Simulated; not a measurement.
Reactions of `N[SiH]([SiH3])[InH2]`.

Gas-phase electronic energies from the program, PBE0-D4/def2-TZVP geometries. CCSD(T)/CBS is the MP2 limit (def2-TZVPP, def2-QZVPP) plus CCSD(T) − MP2 in def2-TZVPP, frozen cores. This one scheme is used for every species. Double bonds are as drawn, so ΔE can hold a change between cis and trans. Elements past krypton have def2 core potentials. For Br, In outer-core shells are correlated without core-valence functions, which leaves a few kJ/mol of doubt a bond. Scalar relativity is left out up to krypton. Each species was taken in one conformer, which may not be the lowest.

Q: Order these by ΔE at CCSD(T)/CBS, lowest first. (Estimate.)
A. `N[SiH]([SiH3])[InH2]` + `CC(=N)[SiH3]` → `C/C([SiH3])=N\[SiH3]` + `N[SiH2][InH2]`
B. `N[SiH]([SiH3])[InH2]` + `O/C=C(/S)Cl` → `O/C=[C](\S)[InH2]` + `N[SiH]([SiH3])Cl`
C. `N[SiH]([SiH3])[InH2]` + `FCS` → `N[SiH]([SiH3])S` + `F[CH2][InH2]`
D. `N[SiH]([SiH3])[InH2]` → `[SiH3][InH2]` + `N[SiH]`
E. `N[SiH]([SiH3])[InH2]` + H₂O → `N[SiH](O)[SiH3]` + `[InH3]`
F. `N[SiH]([SiH3])[InH2]` + `C=C([SiH3])Br` → `C=[C]([SiH3])[InH2]` + `N[SiH]([SiH3])Br`
G. `N[SiH]([SiH3])[InH2]` + `Cl[SiH2]Br` → `N[SiH2][InH2]` + `[SiH3][SiH](Cl)Br`

A: B (-1.68 eV), F (-1.35 eV), E (-0.76 eV), C (-0.49 eV), A (-0.24 eV), G (-0.02 eV), D (+1.52 eV).

Largest T1 diagnostic: 0.015, for `N[SiH]`.

Wall times of runs on species here (3 to 14 atoms): PBE0-D4/def2-TZVPP single point (20 runs), 0.2 to 5.5 s each; PBE0-D4/def2-TZVP vibrational analysis (18 runs), 0.8 s to 3.5 min each. They ran on 2 to 4 threads of various AMD EPYC, Arm Neoverse and Intel Xeon processors (where recorded). Some hosts were shared, so the times are rough. The program was a development build.
